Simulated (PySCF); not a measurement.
C3H6BN3. Atoms are numbered in the order given.

```xyz
13

C     -0.3144     2.6010     0.0000
N      0.5949     1.4725     0.0000
B      0.2459     0.1338     0.0000
N     -1.1661    -0.3780     0.0000
C     -0.9925    -1.6444     0.0000
C      0.4909    -2.0193     0.0000
N      1.2450    -0.9871     0.0000
H     -0.1697     3.2350     0.8916
H     -0.1697     3.2350    -0.8916
H     -1.3458     2.2254     0.0000
H      1.5859     1.6993     0.0000
H     -1.8125    -2.3814     0.0000
H      0.8620    -3.0574     0.0000
```
Charge 0, spin multiplicity 1.

The structure is a stationary point at B3LYP-D3(BJ)/def2-SVP. This is a generated structure with no PubChem entry under its InChIKey; it may be hypothetical. Other conformers were not sampled.

Method: PBE/def2-TZVP in PySCF.

Atomic charges (e):

```csv
atom,IAO,meta-Löwdin
C1,-0.32,-0.25
N2,-0.31,-0.22
B3,0.35,0.23
N4,-0.38,(withheld)
C5,0.00,(withheld)
C6,0.00,(withheld)
N7,-0.38,(withheld)
H8,0.15,(withheld)
H9,0.15,(withheld)
H10,0.18,(withheld)
H11,0.28,(withheld)
H12,0.14,0.11
H13,0.14,0.11
```

Q: Complete the blanks. (An estimate is asked for; the answer gives what the named calculation found.)

A: 
- N4, meta-Löwdin: -0.33
- C5, meta-Löwdin: 0.01
- C6, meta-Löwdin: 0.01
- N7, meta-Löwdin: -0.32
- H8, meta-Löwdin: 0.12
- H9, meta-Löwdin: 0.12
- H10, meta-Löwdin: 0.15
- H11, meta-Löwdin: 0.25

Computed Mayer and Wiberg (Löwdin basis) orders of the bonds:
| bond | Mayer | Wiberg |
|---|---|---|
| C1–N2 | 0.93 | 1.30 |
| N2–B3 | 1.44 | 1.74 |
| B3–N4 | 1.09 | 1.32 |
| N4–C5 | 1.90 | 2.17 |
| C5–C6 | 0.92 | 1.15 |
| B3–N7 | 1.12 | 1.34 |
| C6–N7 | 1.87 | 2.17 |
| C1–H8 | 0.95 | 0.92 |
| C1–H9 | 0.95 | 0.92 |
| C1–H10 | 0.96 | 0.90 |
| N2–H11 | 0.90 | 0.82 |
| C5–H12 | 0.93 | 0.87 |
| C6–H13 | 0.93 | 0.87 |
